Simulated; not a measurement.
Reaction (redistribution): `C[N]=[Mo](=[O])([F])[O]C` + `[F][Ga]([F])[Cl]` → `C[N]=[Mo](=[O])([F])[Cl]` + `C[O][Ga]([F])[F]`

Gas-phase electronic energies from the program, PBE0-D4/def2-TZVP geometries. CCSD(T)/CBS is the MP2 limit (def2-TZVPP, def2-QZVPP) plus CCSD(T) − MP2 in def2-TZVPP, frozen cores. DFT in def2-TZVPP. B3LYP here is the variant with VWN-RPA as its local correlation; programs differ in this. Elements past krypton have def2 core potentials. For Ga, Mo outer-core shells are correlated without core-valence functions, which leaves a few kJ/mol of doubt a bond. Scalar relativity is left out up to krypton. One conformer a species, not always the lowest.

| level | ΔE (eV) |
| --- | --- |
| revPBE-D4 | 0.38 |
| r2SCAN-D4 | 0.39 |
| B3LYP-D4 | 0.38 |
| r2SCAN0-D4 | 0.39 |
| BHLYP-D4 | 0.40 |
| LC-ωPBE | 0.40 |
| MP2/def2-QZVPP | 0.15 |
| CCSD/CBS(def2) | 0.30 |

Problem. What does CCSD(T)/CBS give? (An estimate is asked.)

Solution. The calculation gave: +0.29 eV. The listed levels differ from it by 0.09, 0.10, 0.09, 0.10, 0.11, 0.11, -0.14, 0.01 eV.

Largest T1 diagnostic among the species: 0.022, so the coupled-cluster value is less sure than usual.

In def2-TZVPP, CCSD(T) changes the Hartree–Fock value by −0.10 eV (the triples alone add −0.01 eV) and MP2 changes it by −0.25 eV. At CCSD(T), def2-SVP lies +0.13 eV from the extrapolated value and def2-TZVPP +0.02 eV. Leaving LDA and LC-ωPBE aside and taking each functional with its dispersion term where it has one, the values, not all of them listed here, spread over 0.10 eV, from B2PLYP to CAM-B3LYP-D4.

CCSD(T)/CBS has its own doubt, a few kJ/mol and more with outer-core shells, so smaller differences from it don't rank the levels.

Wall-clock times of runs on species here (4 to 13 atoms): revPBE-D4/def2-TZVPP single point (4 runs), 1.1 to 12 s each on 2 to 8 threads, plus one NVIDIA H100 GPU for one of the runs; PBE0-D4/def2-TZVP vibrational analysis (4 runs), 40 s to 5.2 min each on 2 to 8 threads, plus one NVIDIA H100 GPU for one of the runs. They ran on AMD EPYC 7R13 or Arm Neoverse V1 (where recorded). Some hosts and some GPUs were shared, and the program was a development build.
